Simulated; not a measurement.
A geometry optimisation was started from the structure below. H9Si4 (intended: SMILES [SiH3][Si]([SiH3])[SiH3]), torsions set: Si1-Si2-Si3-H8 = 180 deg, Si1-Si2-Si4-H11 = 60 deg.

```xyz
13

Si    -0.6003     2.1847    -0.0772
Si     0.0626     0.0000    -0.4660
Si     2.1842    -0.5286     0.2941
Si    -1.5610    -1.6486    -0.3359
H     -0.0553     3.0984    -1.0891
H     -0.1713     2.7296     1.2173
H     -2.0593     2.3343    -0.1184
H      2.5105    -1.9286     0.0020
H      2.2978    -0.3525     1.7446
H      3.2805     0.2540    -0.2957
H     -2.6562    -1.4599    -1.2932
H     -2.1869    -1.6815     0.9899
H     -1.0455    -3.0015    -0.5722
```
Charge 0, spin multiplicity 2.

What does the optimisation end at, by B3LYP (VWN5)/def2-TZVP, unrestricted?

After 23 energy evaluations the energy has fallen by 2.43 kcal/mol and the intended bonds are there. The end point (C3v): minimum. The set torsions now read -168, 49°.

Final geometry:
Bonds (Å): Si1–Si2 2.340, Si1–H5 1.484, Si1–H6 1.487, Si1–H7 1.484, Si2–Si3 2.340, Si2–Si4 2.341, Si3–H8 1.484, Si3–H9 1.487, Si3–H10 1.484, Si4–H11 1.484, Si4–H12 1.487, Si4–H13 1.484; angles (°): Si2–Si1–H5 109.7, Si2–Si1–H6 112.1, Si2–Si1–H7 109.7, H5–Si1–H6 108.2, H5–Si1–H7 108.9, H6–Si1–H7 108.2, Si1–Si2–Si3 116.3, Si1–Si2–Si4 116.2, Si3–Si2–Si4 116.3, Si2–Si3–H8 109.7, Si2–Si3–H9 112.1, Si2–Si3–H10 109.7, H8–Si3–H9 108.2, H8–Si3–H10 108.9, H9–Si3–H10 108.2, Si2–Si4–H11 109.7, Si2–Si4–H12 112.1, Si2–Si4–H13 109.7, H11–Si4–H12 108.2, H11–Si4–H13 108.9, H12–Si4–H13 108.2.

At the end point <S²> = 0.75. Bonds are judged by distance (1.2 times the sum of covalent radii, 1.32 for bridging hydrogen, 1.5 where pieces are held stiffly; atoms across a flat four-ring of two O, N, S or halogen bridges, and doubly bridged s-block atoms, are not joined).
